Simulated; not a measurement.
Reactions of `C[Se]C[SiH3]`.

Calculated with an electronic-structure code (gas phase, PBE0-D4/def2-TZVP geometries, no zero-point term in ΔE). CBS: MP2 limit from def2 TZ/QZ plus the TZ coupled-cluster correction, frozen cores. This one scheme is used for every species, atoms too. For atomizations the MP2-based limit and the directly extrapolated one differ by several kJ/mol either way, and by 10 to 25 for some Ge, Se and Sn compounds, so smaller differences from it don't rank the levels. DFT in def2-TZVPP. Open shells (•) are unrestricted, without spin–orbit coupling. Spin–orbit coupling would lower the free atoms: a little for C, Si; clearly for Se. def2 core potentials past Kr. Bonds to Ga, In, Sb, Se, Sn are less sure, by a few kJ/mol each and by 10 to 20 or more in all where they break to atoms, as the def2 sets lack core-valence functions. Scalar relativity is left out up to krypton. Each species was taken in one conformer, which may not be the lowest.

```json
{"reaction": "`C[Se]C[SiH3]` + `[OH][In]([Cl])[Cl]` → `[SiH3][O][In]([Cl])[Cl]` + `C[Se]C`", "CCSD/CBS(def2) (eV)": "-1.10", "HF/CBS(def2) (eV)": "-1.35", "B2PLYP (eV)": "-1.09", "CCSD(T)/CBS(def2) (eV)": "-1.06"}
{"reaction": "`C[Se]C[SiH3]` → 2 C• + 8 H• + Se• + Si•", "CCSD/CBS(def2) (eV)": "41.30", "HF/CBS(def2) (eV)": "31.14", "B2PLYP (eV)": "41.18", "CCSD(T)/CBS(def2) (eV)": "41.79"}
{"reaction": "`C[Se]C[SiH3]` + `[NH2][SbH2]` → `[SiH3][NH][SbH2]` + `C[Se]C`", "CCSD/CBS(def2) (eV)": "-0.64", "HF/CBS(def2) (eV)": "-0.76", "B2PLYP (eV)": "-0.65", "CCSD(T)/CBS(def2) (eV)": "-0.63"}
{"reaction": "`C[Se]C[SiH3]` + `FC1NCO1` → `FC1OCN1[SiH3]` + `C[Se]C`", "CCSD/CBS(def2) (eV)": "-0.54", "HF/CBS(def2) (eV)": "-0.66", "B2PLYP (eV)": "-0.57", "CCSD(T)/CBS(def2) (eV)": "-0.53"}
{"reaction": "`C[Se]C[SiH3]` + H₂ → `C[SeH]` + `C[SiH3]`", "CCSD/CBS(def2) (eV)": "-0.70", "HF/CBS(def2) (eV)": "-0.96", "B2PLYP (eV)": "-0.73", "CCSD(T)/CBS(def2) (eV)": "-0.63"}
{"reaction": "`C[Se]C[SiH3]` → `C[Se][SiH3]` + `[CH2]` (triplet)", "CCSD/CBS(def2) (eV)": "3.74", "HF/CBS(def2) (eV)": "2.28", "B2PLYP (eV)": "3.77", "CCSD(T)/CBS(def2) (eV)": "3.87"}
{"reaction": "`C[Se]C[SiH3]` + `C[O][Ga]([OH])[O]C` → `C[O][Ga]([O]C)[O]C` + `[SiH3]C[SeH]`", "CCSD/CBS(def2) (eV)": "0.64", "HF/CBS(def2) (eV)": "0.51", "B2PLYP (eV)": "0.62", "CCSD(T)/CBS(def2) (eV)": "0.66"}
{"reaction": "`C[Se]C[SiH3]` + `[OH][SnH3]` → `[SiH3]C[O][SnH3]` + `C[SeH]`", "CCSD/CBS(def2) (eV)": "0.72", "HF/CBS(def2) (eV)": "0.58", "B2PLYP (eV)": "0.67", "CCSD(T)/CBS(def2) (eV)": "0.73"}
{"reaction": "`C[Se]C[SiH3]` + `C=CNC` → `C=CN(C)[SiH3]` + `C[Se]C`", "CCSD/CBS(def2) (eV)": "-0.61", "HF/CBS(def2) (eV)": "-0.63", "B2PLYP (eV)": "-0.60", "CCSD(T)/CBS(def2) (eV)": "-0.61"}
{"reaction": "`C[Se]C[SiH3]` + `[NH2][InH][Cl]` → `C[Se][InH][Cl]` + `NC[SiH3]`", "CCSD/CBS(def2) (eV)": "-0.46", "HF/CBS(def2) (eV)": "-0.59", "B2PLYP (eV)": "-0.47", "CCSD(T)/CBS(def2) (eV)": "-0.44"}
```

Largest T1 diagnostic: 0.014, for `[OH][In]([Cl])[Cl]`.

Wall times of runs on species here (2 to 16 atoms): PBE0-D4/def2-TZVPP single point (23 runs), 0.05 to 7.5 s each on 2 to 4 threads, plus one NVIDIA H100 GPU for 2 of the runs; PBE0-D4/def2-TZVP relaxation (23 runs), 0.15 to 79 s each on 2 to 4 threads, plus one NVIDIA H100 GPU for 2 of the runs; CCSD(T)/def2-TZVPP single point (23 runs), 0.1 s to 6 min each on 2 to 4 threads, plus one NVIDIA H100 GPU for 2 of the runs; PBE0-D4/def2-TZVP vibrational analysis (20 runs), 0.15 s to 4 min each on 2 to 4 threads, plus one NVIDIA H100 GPU for one of the runs. They ran on various AMD EPYC, Arm Neoverse and Intel Xeon processors (where recorded). Some hosts and some GPUs were shared, so the times are rough. The program was a development build.
